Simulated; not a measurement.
Th2+, 88 electrons, occupied as [Rn] 5f1 6d1. All-electron calculation, Dirac Kohn-Sham, PBEsol, spin-unpolarised, spherical densities, finite nucleus; open shells are shared between the two j in proportion to 2j + 1; Fermi nuclear charge, rms radius 5.7848 fm. Program: a radial shooting solver on a logarithmic mesh with Libxc functionals.

Normalised radial functions P(r) = r R(r) (large component), r in bohr:

r,6s1/2,5f5/2,5f7/2
0.00307,0.1102,0.0000,0.0000
0.004883,0.1235,0.0000,0.0000
0.007765,0.1131,0.0000,0.0000
0.01235,0.0571,0.0002,0.0002
0.01964,-0.0547,0.0011,0.0009
0.03124,-0.1711,0.0051,0.0044
0.04968,-0.1408,0.0213,0.0192
0.07902,0.1232,0.0747,0.0692
0.1257,0.2419,0.1999,0.1894
0.1999,-0.1991,0.3573,0.3458
0.3179,-0.2453,0.3160,0.3163
0.5056,0.4849,-0.1190,-0.0991
0.8041,0.0416,-0.6585,-0.6328
1.279,-0.9303,-0.8076,-0.7979
2.034,-0.6443,-0.5731,-0.5822
3.235,-0.1179,-0.2568,-0.2711
5.144,-0.0044,-0.0627,-0.0701
8.182,0.0000,-0.0055,-0.0067

6s1/2: eigenvalue -55.666 eV, 5 radial nodes at r = 0.0160, 0.0656, 0.169, 0.373, 0.817 bohr, <r> = 1.55 bohr, 90 % of the charge inside 2.21 bohr. 5f5/2: eigenvalue -13.936 eV, 1 radial node at r = 0.458 bohr, <r> = 1.63 bohr, 90 % of the charge inside 2.68 bohr. 5f7/2: eigenvalue -13.335 eV, 1 radial node at r = 0.465 bohr, <r> = 1.68 bohr, 90 % of the charge inside 2.77 bohr.

The run behind this needed 0.29 s of wall time on one thread (processor not recorded).
